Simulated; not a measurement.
Relaxation of H9NSi3 (intended: SMILES N[SiH2][SiH2][SiH3]; torsions set: N1-Si2-Si3-Si4 = 60 deg, H5-N1-Si2-Si3 = -60 deg, Si2-Si3-Si4-H11 = 0 deg). Method: PBE0/def2-TZVP, restricted as run.

Input:
```yaml
crystal:
  periodic: [false, false, false]
  atoms:
    - { symbol: N, position_ang: [1.2514, -1.7807, 0.7351] }
    - { symbol: Si, position_ang: [-0.3899, -1.5993, 0.0478] }
    - { symbol: Si, position_ang: [-1.069, 0.5125, 0.2929] }
    - { symbol: Si, position_ang: [0.3494, 1.8619, -0.7792] }
    - { symbol: H, position_ang: [1.8717, -1.1272, 0.2073] }
    - { symbol: H, position_ang: [1.2072, -1.427, 1.7169] }
    - { symbol: H, position_ang: [-0.3661, -1.9404, -1.3823] }
    - { symbol: H, position_ang: [-1.3199, -2.4944, 0.7517] }
    - { symbol: H, position_ang: [-2.4168, 0.6638, -0.2745] }
    - { symbol: H, position_ang: [-1.0915, 0.8571, 1.722] }
    - { symbol: H, position_ang: [1.4107, 1.0596, -1.4052] }
    - { symbol: H, position_ang: [-0.3802, 2.6101, -1.8135] }
    - { symbol: H, position_ang: [0.9429, 2.8041, 0.181] }
basis:
  gaussian: { orbitals: def2-TZVP }
hamiltonian:
  xc: pbe0
magnetization:
  spin_polarized: false
relax:
  f_tol: 0.004
  max_steps: 150
  escape_saddle: false
```

Output:

```
[...]
the calculation of the forces begins
reference -25259.53519475 eV, -928.2707968792 hartree; 29, 29 occupied and 167, 167 virtual orbitals, 1355 factors
relax step  33: F+E_penalty+E_count = -25259.53515428 eV  Δ(F+E_penalty+E_count) = -4.692e-4 eV  max|allowed force component| = 5.826e-2 eV/Å  Δτ_max = 0.0202 Å  (31 SCF iters, accepted)
these checks for a lower state are left out or cut short: starts, cluster_reference, orbital_swaps, neighbouring_geometries, increment
integrals: 0.13 GiB planned
1355 factors; their error is unknown
mean field: 1.05 GiB planned
mean field -25259.53553104 eV, -928.2708092375 hartree, gradient 9.5e-6 eV, S^2 0.000000; 0 other end points of the search recorded, 0 dependent functions left out
the calculation of the forces begins
reference -25259.53557150 eV, -928.2708107244 hartree; 29, 29 occupied and 167, 167 virtual orbitals, 1355 factors
relax step  34: F+E_penalty+E_count = -25259.53553104 eV  Δ(F+E_penalty+E_count) = -3.768e-4 eV  max|allowed force component| = 4.396e-2 eV/Å  Δτ_max = 0.0178 Å  (31 SCF iters, accepted)
these checks for a lower state are left out or cut short: starts, cluster_reference, orbital_swaps, neighbouring_geometries, increment
integrals: 0.13 GiB planned
1355 factors; their error is unknown
mean field: 1.06 GiB planned
mean field -25259.53583630 eV, -928.2708204558 hartree, gradient 9.5e-6 eV, S^2 0.000000; 0 other end points of the search recorded, 0 dependent functions left out
the calculation of the forces begins
reference -25259.53587674 eV, -928.2708219418 hartree; 29, 29 occupied and 167, 167 virtual orbitals, 1355 factors
relax step  35: F+E_penalty+E_count = -25259.53583630 eV  Δ(F+E_penalty+E_count) = -3.053e-4 eV  max|allowed force component| = 4.326e-2 eV/Å  Δτ_max = 0.0369 Å  (30 SCF iters, accepted)
these checks for a lower state are left out or cut short: starts, cluster_reference, orbital_swaps, neighbouring_geometries, increment
integrals: 0.13 GiB planned
1355 factors; their error is unknown
mean field: 1.06 GiB planned
mean field evaluation 256: about -25259.4346 eV, gradient 1.7e-2 eV
mean field -25259.53596076 eV, -928.2708250295 hartree, gradient 9.5e-6 eV, S^2 0.000000; 0 other end points of the search recorded, 0 dependent functions left out
the calculation of the forces begins
reference -25259.53600117 eV, -928.2708265144 hartree; 29, 29 occupied and 167, 167 virtual orbitals, 1355 factors
relax step  36: F+E_penalty+E_count = -25259.53596076 eV  Δ(F+E_penalty+E_count) = -1.245e-4 eV  max|allowed force component| = 4.521e-2 eV/Å  Δτ_max = 0.0652 Å  (29 SCF iters, accepted)
these checks for a lower state are left out or cut short: starts, cluster_reference, orbital_swaps, neighbouring_geometries, increment
integrals: 0.13 GiB planned
1355 factors; their error is unknown
mean field: 1.06 GiB planned
mean field -25259.53609419 eV, -928.2708299328 hartree, gradient 2.5e-5 eV, S^2 0.000000; 0 other end points of the search recorded, 0 dependent functions left out
the calculation of the forces begins
reference -25259.53613458 eV, -928.2708314172 hartree; 29, 29 occupied and 167, 167 virtual orbitals, 1355 factors
relax step  37: F+E_penalty+E_count = -25259.53609419 eV  Δ(F+E_penalty+E_count) = -1.334e-4 eV  max|allowed force component| = 3.598e-2 eV/Å  Δτ_max = 0.0090 Å  (23 SCF iters, accepted)
these checks for a lower state are left out or cut short: starts, cluster_reference, orbital_swaps, neighbouring_geometries, increment
integrals: 0.13 GiB planned
1355 factors; their error is unknown
mean field: 1.06 GiB planned
mean field -25259.53614457 eV, -928.2708317844 hartree, gradient 1.2e-5 eV, S^2 0.000000; 0 other end points of the search recorded, 0 dependent functions left out
the calculation of the forces begins
reference -25259.53618496 eV, -928.2708332686 hartree; 29, 29 occupied and 167, 167 virtual orbitals, 1355 factors
relax step  38: F+E_penalty+E_count = -25259.53614457 eV  Δ(F+E_penalty+E_count) = -5.038e-5 eV  max|allowed force component| = 3.184e-2 eV/Å  Δτ_max = 0.0058 Å  (23 SCF iters, accepted)
these checks for a lower state are left out or cut short: starts, cluster_reference, orbital_swaps, neighbouring_geometries, increment
integrals: 0.13 GiB planned
1355 factors; their error is unknown
mean field: 1.06 GiB planned
mean field -25259.53618746 eV, -928.2708333606 hartree, gradient 1.8e-5 eV, S^2 0.000000; 0 other end points of the search recorded, 0 dependent functions left out
the calculation of the forces begins
reference -25259.53622785 eV, -928.2708348449 hartree; 29, 29 occupied and 167, 167 virtual orbitals, 1355 factors
relax step  39: F+E_penalty+E_count = -25259.53618746 eV  Δ(F+E_penalty+E_count) = -4.289e-5 eV  max|allowed force component| = 1.882e-3 eV/Å  Δτ_max = 0.0059 Å  (22 SCF iters, accepted)
these checks for a lower state are left out or cut short: starts, cluster_reference, orbital_swaps, neighbouring_geometries, increment
integrals: 0.13 GiB planned
1355 factors; their error is unknown
mean field: 1.06 GiB planned
mean field -25259.53619960 eV, -928.2708338069 hartree, gradient 9.5e-6 eV, S^2 0.000000; 0 other end points of the search recorded, 0 dependent functions left out
the calculation of the forces begins
reference -25259.53623999 eV, -928.2708352909 hartree; 29, 29 occupied and 167, 167 virtual orbitals, 1355 factors
relax step  40: F+E_penalty+E_count = -25259.53619960 eV  Δ(F+E_penalty+E_count) = -1.214e-5 eV  max|allowed force component| = 6.403e-3 eV/Å  Δτ_max = 0.0114 Å  (31 SCF iters, accepted)
these checks for a lower state are left out or cut short: starts, cluster_reference, orbital_swaps, neighbouring_geometries, increment
integrals: 0.13 GiB planned
1355 factors; their error is unknown
mean field: 1.05 GiB planned
mean field evaluation 288: about -25259.5360 eV, gradient 2.5e-1 eV
mean field -25259.53620331 eV, -928.2708339430 hartree, gradient 1.0e-5 eV, S^2 0.000000; 0 other end points of the search recorded, 0 dependent functions left out
the calculation of the forces begins
reference -25259.53624368 eV, -928.2708354268 hartree; 29, 29 occupied and 167, 167 virtual orbitals, 1355 factors
relax step  41: F+E_penalty+E_count = -25259.53620331 eV  Δ(F+E_penalty+E_count) = -3.704e-6 eV  max|allowed force component| = 4.318e-3 eV/Å  Δτ_max = 0.0059 Å  (24 SCF iters, accepted)
these checks for a lower state are left out or cut short: starts, cluster_reference, orbital_swaps, neighbouring_geometries, increment
integrals: 0.13 GiB planned
1355 factors; their error is unknown
mean field: 1.05 GiB planned
mean field -25259.53620540 eV, -928.2708340198 hartree, gradient 7.6e-5 eV, S^2 0.000000; 0 other end points of the search recorded, 0 dependent functions left out
the calculation of the forces begins
reference -25259.53624577 eV, -928.2708355035 hartree; 29, 29 occupied and 167, 167 virtual orbitals, 1355 factors
relax step  42: F+E_penalty+E_count = -25259.53620540 eV  Δ(F+E_penalty+E_count) = -2.088e-6 eV  max|allowed force component| = 3.433e-3 eV/Å  Δτ_max = 0.0008 Å  (18 SCF iters, accepted)
integrals: 0.13 GiB planned
1355 factors; their error is unknown
mean field: 1.05 GiB planned
mean field -25259.53620540 eV, -928.2708340198 hartree, gradient 7.6e-5 eV, S^2 0.000000; 1 other end points of the search recorded, 0 dependent functions left out
the calculation of the forces begins
reference -25259.53624577 eV, -928.2708355035 hartree; 29, 29 occupied and 167, 167 virtual orbitals, 1355 factors
Total energy: -25259.53624577 eV, -928.2708355035 hartree
Atom 0 at     1.233936    -1.792490     1.019483 Å, force     0.001332    -0.000962     0.002081 eV/Å
Atom 1 at    -0.267835    -1.645803     0.180531 Å, force    -0.003433    -0.000201    -0.002065 eV/Å
Atom 2 at    -1.183554     0.523978     0.103840 Å, force     0.000451    -0.000312     0.000182 eV/Å
Atom 3 at     0.279018     2.030192    -0.932157 Å, force     0.000540    -0.001367    -0.001494 eV/Å
Atom 4 at     2.063715    -1.383922     0.618759 Å, force     0.001206     0.000588    -0.000242 eV/Å
Atom 5 at     1.245441    -1.697767     2.022948 Å, force    -0.000007    -0.000087    -0.000358 eV/Å
Atom 6 at    -0.050591    -2.101183    -1.219946 Å, force    -0.000028     0.000167     0.000545 eV/Å
Atom 7 at    -1.244237    -2.549549     0.848202 Å, force     0.000665     0.000337    -0.000081 eV/Å
Atom 8 at    -2.480475     0.528352    -0.635254 Å, force    -0.000205    -0.000088    -0.000121 eV/Å
Atom 9 at    -1.452111     1.009981     1.489876 Å, force    -0.000053     0.000232     0.000141 eV/Å
Atom 10 at     0.513127     1.630253    -2.347105 Å, force    -0.000176     0.000660     0.001950 eV/Å
Atom 11 at    -0.250676     3.420656    -0.917347 Å, force    -0.000102     0.000697    -0.000193 eV/Å
Atom 12 at     1.594143     2.027402    -0.231830 Å, force    -0.000190     0.000338    -0.000345 eV/Å
Dipole moment:     0.180126     0.033204     0.168861 e Å
```

Vibrations at the relaxed geometry, end of the output:

```
Atom 5 at     1.245441    -1.697767     2.022948 Å, force    -0.000037    -0.000046    -0.000361 eV/Å
Atom 6 at    -0.050591    -2.101183    -1.219946 Å, force    -0.000020     0.000153     0.000548 eV/Å
Atom 7 at    -1.244237    -2.549549     0.848202 Å, force     0.000668     0.000338    -0.000096 eV/Å
Atom 8 at    -2.480475     0.528352    -0.635254 Å, force    -0.000181    -0.000124    -0.000128 eV/Å
Atom 9 at    -1.452111     1.009981     1.489876 Å, force    -0.000052     0.000236     0.000130 eV/Å
Atom 10 at     0.513127     1.630253    -2.347105 Å, force    -0.000186     0.000671     0.001951 eV/Å
Atom 11 at    -0.250676     3.420656    -0.917347 Å, force    -0.000105     0.000698    -0.000197 eV/Å
Atom 12 at     1.594143     2.027402    -0.231830 Å, force    -0.000141     0.000425    -0.000378 eV/Å
Dipole moment:     0.180127     0.033205     0.168863 e Å
Vibrations: 44.25 72.66 94.52 133.05 172.94 326.48 372.12 404.29 417.55 451.55 500.06 535.57 667.20 685.82 729.39 836.66 851.91 880.23 903.63 917.15 924.74 940.00 943.15 1584.08 2184.79 2194.05 2205.29 2207.98 2213.79 2217.58 2221.94 3596.14 3687.45 cm⁻¹, zero-point energy 2.301024 eV
```

Outcome: the intended bonds are there; minimum. Another start of this set ends 0.17 kcal/mol lower at this level (same bonds; that end against this one: another conformation, H–N–Si–Si torsions 52/166° against 69/71°; C1). Bonds are judged by distance (1.2 times the sum of covalent radii, 1.32 for bridging hydrogen, 1.5 where pieces are held stiffly; atoms across a flat four-ring of two O, N, S or halogen bridges, and doubly bridged s-block atoms, are not joined).
